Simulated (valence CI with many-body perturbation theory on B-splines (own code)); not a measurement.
## Missing levels of Fm LXIX

Computed by configuration interaction combined with many-body perturbation theory (CI+MBPT): four valence electrons over a frozen Dirac-Fock core [Ar] 3d10, radial functions for each j: 11 s, 11 p, 9 d, 7 f, 5 g, 2 h, 1 i, with the one-electron correlation potential Σ1 (screened to all orders), the two-electron term Σ2, the three-electron term Σ3, Breit, model QED; selected single and double excitations, second order for the rest (own B-spline code, finite nucleus).

No measured spectrum was set against this ion. As an estimate, large intervals hold to a few tenths of a per cent, small ones and those within an open d or f shell to about a per cent.

```csv
Level,E (Ry)
(4s^2 4p1/2^2) J=0,0.000
(4s^2 4p1/2 4p3/2) J=1,35.867
(4s^2 4p1/2 4p3/2) J=2,36.329
(4s 4p1/2^2 4p3/2) J=2,48.543
(4s 4p1/2^2 4p3/2) J=1,50.135
(4s^2 4p1/2 4d3/2) J=2,?
(4s^2 4p1/2 4d3/2) J=1,?
(4s^2 4p1/2 4d5/2) J=2,62.356
(4s^2 4p1/2 4d5/2) J=3,?
(4s 4p1/2^2 4d3/2) J=1,66.912
(4s 4p1/2^2 4d3/2) J=2,67.378
(4s^2 4p3/2^2) J=2,72.568
(4s^2 4p3/2^2) J=0,73.601
(4s 4p1/2^2 4d5/2) J=3,?
(4s 4p1/2^2 4d5/2) J=2,75.789
(4s^2 4p1/2 4f5/2) J=3,?
(4s^2 4p1/2 4f5/2) J=2,82.524
(4s 4p1/2 4p3/2^2) J=2 [a],83.831
(4s^2 4p1/2 4f7/2) J=3,?
(4s^2 4p1/2 4f7/2) J=4,84.503
```

Levels are named by their leading jj configuration (3d3/2^4 stands for four electrons in 3d with j = 3/2), which in mixed levels can hold well under half, so a name can repeat and another be missing. Letters in brackets count levels of one name in rising energy.

Question: The levels stand in rising order. What does the calculation give for the missing energies?

Answer: (4s^2 4p1/2 4d3/2) J=2 54.093; (4s^2 4p1/2 4d3/2) J=1 56.298; (4s^2 4p1/2 4d5/2) J=3 62.492; (4s 4p1/2^2 4d5/2) J=3 74.873; (4s^2 4p1/2 4f5/2) J=3 81.781; (4s^2 4p1/2 4f7/2) J=3 84.466.

Cost: the calculation behind this needed 3.5 min on one thread of Arm Neoverse V1. The host was shared with other jobs, which can slow a run.
